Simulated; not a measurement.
A set of 12 reactions (isomerisation), with CCSD(T)/CBS values in kJ/mol:

| reaction | ΔE |
| --- | --- |
| `CNC(C)N` → `CCNCN` | 11.8 |
| `FC1(F)C[SiH]1[SiH3]` → `F[SiH](F)/C=C\[SiH3]` | -473.5 |
| `CC1=C[CH]1[SnH3]` → `C#[C][SnH]([CH3])[CH3]` | -163.3 |
| `C=COCCCC` → `OC1CCCCC1` | -117.7 |
| `O[CH2][GeH3]` → `C[O][GeH3]` | -46.7 |
| `CC(C)BS` → `CCBSC` | 7.2 |
| `[F][AlH][CH2][SiH2]S` → `[CH3][Al]([F])[S][SiH3]` | -76.4 |
| `O[SiH2][SiH]1CO1` → `O=C([SiH3])O[SiH3]` | -6.0 |
| `BCC(=N)N` → `CC1NB1N` | -139.0 |
| `O[C@H]1[SiH2][Sn@H]1[OH]` → `O=C[SiH](O)[SnH3]` | -140.6 |
| `[CH3][Sb]1[NH]C[O]1` → `N[CH2][SbH][CH]=O` | 89.8 |
| `O/C=C\F` → `C=C(O)F` | -27.5 |

Calculated with an electronic-structure code (gas phase, PBE0-D4/def2-TZVP geometries, no zero-point term in ΔE). CCSD(T)/CBS is the MP2 limit (def2-TZVPP, def2-QZVPP) plus CCSD(T) − MP2 in def2-TZVPP, frozen cores. Double bonds are as drawn, so ΔE can hold a change between cis and trans. DFT in def2-TZVPP. B3LYP here is the variant with VWN-RPA as its local correlation; programs differ in this. Elements past krypton have def2 core potentials. For Ge, Sb, Sn outer-core shells are correlated without core-valence functions, which leaves a few kJ/mol of doubt a bond. Scalar relativity is left out up to krypton. One conformer a species, not always the lowest. Close contacts that the SMILES don't draw, and that count in the energies: S···Al 2.56 Å in `[F][AlH][CH2][SiH2]S`.

Give the mean, mean absolute and largest difference (level minus CCSD(T)/CBS, kJ/mol) for: PBE-D4, ωB97X-V, ωB97M-V, B2PLYP, PBE, PBE0, B3LYP, HF/def2-TZVPP, SCS-MP2/def2-TZVPP, HF/def2-QZVPP, MP2/def2-QZVPP, SCS-MP2/def2-QZVPP, HF/CBS(def2), MP2/CBS(def2). (An estimate is asked.)

The program gave:
```csv
level,mean,mean absolute,largest
PBE-D4,10.0,16.3,73.0
ωB97X-V,2.3,10.0,36.7
ωB97M-V,0.4,8.2,22.0
B2PLYP,-2.8,8.3,18.1
PBE,9.8,16.8,75.5
PBE0,6.7,12.8,58.1
B3LYP,-1.1,13.6,31.9
HF/def2-TZVPP,-14.8,22.7,-69.1
SCS-MP2/def2-TZVPP,-5.1,5.9,-17.0
HF/def2-QZVPP,-14.7,22.6,-68.2
MP2/def2-QZVPP,-2.1,5.4,-15.1
SCS-MP2/def2-QZVPP,-4.2,4.9,-19.5
HF/CBS(def2),-14.7,22.6,-68.0
MP2/CBS(def2),-1.3,6.8,-16.3
```

The largest T1 diagnostic in the set is 0.016, for `O=C([SiH3])O[SiH3]` (customary mark 0.02).

CCSD(T)/CBS is a level of theory with its own doubt, and the functionals carry their triple-zeta basis error, so these figures describe this set and don't rank the functionals.

Wall times of runs on species here (7 to 19 atoms): PBE-D4/def2-TZVPP single point (24 runs), 1.3 to 14 s each on 2 to 4 threads, plus one NVIDIA H100 GPU for 6 of the runs; wB97X-V/def2-TZVPP single point (24 runs), 2.4 to 16 s each on 2 to 4 threads, plus one NVIDIA H100 GPU for 6 of the runs; MP2/def2-QZVPP single point (24 runs), 3.3 to 49 s each on 2 to 4 threads, plus one NVIDIA H100 GPU for 6 of the runs; CCSD(T)/def2-TZVPP single point (24 runs), 3.4 s to 14 min each on 2 to 4 threads, plus one NVIDIA H100 GPU for 6 of the runs. They ran on various AMD EPYC, Arm Neoverse and Intel Xeon processors (where recorded). Some hosts and some GPUs were shared with other jobs. The program was a development build.
